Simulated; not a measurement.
Input:

Input:
```yaml
crystal:
  periodic: [false, false, false]
  atoms:
    - {symbol: Sn, position_ang: [-0.00349532, -0.01260940, 0.62871775]}
    - {symbol: Cl, position_ang: [1.19244980, 1.38873918, -0.89050383]}
    - {symbol: Cl, position_ang: [-1.18216943, -1.35165270, -0.95866602]}
basis:
  gaussian:
    orbitals: def2-TZVP
hamiltonian:
  xc: {name: PBE}
relax: {f_tol: 0.003, max_steps: 100}
```

Question: What final total energy does it print?

Answer: -1134.47310 Eh (PBE/def2-TZVP). The basis has 124 functions.
